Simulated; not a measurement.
Reactions of `[CH3][GeH]([F])[SiH3]`.

Program: an electronic-structure code. Geometries: PBE0-D4/def2-TZVP. ΔE: electronic, gas phase. CCSD(T)/CBS adds triple-zeta CCSD(T) − MP2 to the extrapolated MP2 energy (def2 sets, frozen cores). This one scheme is used for every species. def2 core potentials past Kr. For Cd, Ge outer-core shells are correlated without core-valence functions, which leaves a few kJ/mol of doubt a bond. Scalar relativity is left out up to krypton. Each species was taken in one conformer, which may not be the lowest.

(1) Order these by ΔE at CCSD(T)/CBS, lowest first. (Best estimate.)
A. `[CH3][GeH]([F])[SiH3]` + H₂S → `[CH3][GeH]([F])[SH]` + SiH₄
B. `[CH3][GeH]([F])[SiH3]` + `BC(=C)CC` → `[BH2][GeH]([CH3])[F]` + `C=C([SiH3])CC`
C. `[CH3][GeH]([F])[SiH3]` + `N=C(F)[SiH3]` → `N=C([SiH3])[SiH3]` + `[CH3][GeH]([F])[F]`
D. `[CH3][GeH]([F])[SiH3]` + `NC(O)BF` → `OC([SiH3])BF` + `[CH3][GeH]([NH2])[F]`
E. `[CH3][GeH]([F])[SiH3]` + `C#C[SiH](F)Cl` → `[CH3][Ge]([F])([SiH3])[Cl]` + `C#C[SiH2]F`
F. `[CH3][GeH]([F])[SiH3]` + `C#CO[SiH2]F` → `C#[C][GeH]([CH3])[F]` + `F[SiH2]O[SiH3]`
G. `[CH3][GeH]([F])[SiH3]` + `O[SiH]([SiH3])P` → `[CH3][GeH]([SiH3])[PH2]` + `O[SiH](F)[SiH3]`
H. `[CH3][GeH]([F])[SiH3]` + `[OH][Cd][Cl]` → `C[O][Cd][Cl]` + `[F][GeH2][SiH3]`

Largest T1 diagnostic: 0.016, for `C[O][Cd][Cl]`.

Answers

(1) F (-2.32 eV), G (-1.00 eV), C (-0.89 eV), D (-0.64 eV), A (-0.48 eV), E (+0.13 eV), B (+0.52 eV), H (+1.14 eV).

Wall times of runs on species here: PBE0-D4/def2-TZVP vibrational analysis (19 runs), 2.9 s to 5 min each. They ran on 2 to 4 threads of various AMD EPYC, Arm Neoverse and Intel Xeon processors (where recorded), plus one NVIDIA H100 GPU for one of the runs. Some shared hosts and GPUs; development build.
